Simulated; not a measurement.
Reactions of BrH6NSi3 (`[SiH3]N([SiH3])[Si]Br`).

Isolated molecules relaxed with PBE0-D4/def2-TZVP; ΔE leaves out vibrations. CCSD(T)/CBS adds triple-zeta CCSD(T) − MP2 to the extrapolated MP2 energy (def2 sets, frozen cores). This one scheme is used for every species, atoms too. DFT in def2-TZVPP. Open shells (•) are unrestricted, without spin–orbit coupling. Spin–orbit coupling would lower the free atoms: a little for Si; clearly for Br. Bonds to Br, Mg are less sure, by a few kJ/mol each and by 10 to 20 or more in all where they break to atoms, as the def2 sets lack core-valence functions. Scalar relativity is left out up to krypton. Each species was taken in one conformer, which may not be the lowest.

```json
{"reaction": "`[SiH3]N([SiH3])[Si]Br` → `[SiH3][N][SiH3]`• + `[Si]Br`•", "CCSD/CBS(def2) (kJ/mol)": "458", "r2SCAN-D4 (kJ/mol)": "436", "PBE-D4 (kJ/mol)": "445", "CCSD(T)/CBS(def2) (kJ/mol)": "473"}
{"reaction": "`[SiH3]N([SiH3])[Si]Br` + `[CH3][MgH]` → `[SiH]N([SiH3])[SiH3]` + `[CH3][Mg][Br]`", "CCSD/CBS(def2) (kJ/mol)": "-80", "r2SCAN-D4 (kJ/mol)": "-69", "PBE-D4 (kJ/mol)": "-56", "CCSD(T)/CBS(def2) (kJ/mol)": "-74"}
{"reaction": "`[SiH3]N([SiH3])[Si]Br` + NH₃ → `N[Si]Br` + `[SiH3]N[SiH3]`", "CCSD/CBS(def2) (kJ/mol)": "-2", "r2SCAN-D4 (kJ/mol)": "-2", "PBE-D4 (kJ/mol)": "4", "CCSD(T)/CBS(def2) (kJ/mol)": "4"}
{"reaction": "`[SiH3]N([SiH3])[Si]Br` + `FCC(F)F` → `F[Si]N([SiH3])[SiH3]` + `FCC(F)Br`", "CCSD/CBS(def2) (kJ/mol)": "-32", "r2SCAN-D4 (kJ/mol)": "-25", "PBE-D4 (kJ/mol)": "-21", "CCSD(T)/CBS(def2) (kJ/mol)": "-32"}
{"reaction": "`[SiH3]N([SiH3])[Si]Br` → Br• + 6 H• + N• + 3 Si•", "CCSD/CBS(def2) (kJ/mol)": "3416", "r2SCAN-D4 (kJ/mol)": "3438", "PBE-D4 (kJ/mol)": "3443", "CCSD(T)/CBS(def2) (kJ/mol)": "3467"}
{"reaction": "`[SiH3]N([SiH3])[Si]Br` + `CC(C)(C)Cl` → `Cl[Si]Br` + `CC(C)(C)N([SiH3])[SiH3]`", "CCSD/CBS(def2) (kJ/mol)": "20", "r2SCAN-D4 (kJ/mol)": "16", "PBE-D4 (kJ/mol)": "12", "CCSD(T)/CBS(def2) (kJ/mol)": "20"}
{"reaction": "`[SiH3]N([SiH3])[Si]Br` + `[OH][Mg][SH]` → `S[Si]Br` + `[OH][Mg][N]([SiH3])[SiH3]`", "CCSD/CBS(def2) (kJ/mol)": "45", "r2SCAN-D4 (kJ/mol)": "42", "PBE-D4 (kJ/mol)": "42", "CCSD(T)/CBS(def2) (kJ/mol)": "44"}
{"reaction": "`[SiH3]N([SiH3])[Si]Br` + HCl → `[SiH3]N([SiH3])[Si]Cl` + HBr", "CCSD/CBS(def2) (kJ/mol)": "1", "r2SCAN-D4 (kJ/mol)": "-1", "PBE-D4 (kJ/mol)": "1", "CCSD(T)/CBS(def2) (kJ/mol)": "2"}
{"reaction": "`[SiH3]N([SiH3])[Si]Br` + H₂ → `[SiH]Br` + `[SiH3]N[SiH3]`", "CCSD/CBS(def2) (kJ/mol)": "104", "r2SCAN-D4 (kJ/mol)": "117", "PBE-D4 (kJ/mol)": "117", "CCSD(T)/CBS(def2) (kJ/mol)": "115"}
{"reaction": "`[SiH3]N([SiH3])[Si]Br` + `CBO` → `O[Si]Br` + `CBN([SiH3])[SiH3]`", "CCSD/CBS(def2) (kJ/mol)": "-3", "r2SCAN-D4 (kJ/mol)": "-2", "PBE-D4 (kJ/mol)": "0", "CCSD(T)/CBS(def2) (kJ/mol)": "-1"}
```

Largest T1 diagnostic: 0.018, for `[SiH3][N][SiH3]`•.

Wall times of runs on species here (2 to 22 atoms): PBE-D4/def2-TZVPP single point (26 runs), 0.1 to 13 s each on 2 to 4 threads, plus one NVIDIA H100 GPU for 3 of the runs; r2SCAN-D4/def2-TZVPP single point (26 runs), 0.2 to 16 s each on 2 to 4 threads, plus one NVIDIA H100 GPU for 3 of the runs; CCSD(T)/def2-TZVPP single point (26 runs), 0.1 s to 2.9 min each on 2 to 4 threads, plus one NVIDIA H100 GPU for 5 of the runs; PBE0-D4/def2-TZVP vibrational analysis (24 runs), 0.15 s to 3.5 min each on 2 to 4 threads, plus one NVIDIA H100 GPU for 3 of the runs. They ran on various AMD EPYC, Arm Neoverse and Intel Xeon processors (where recorded). Some hosts and some GPUs were shared with other jobs. The program was a development build.
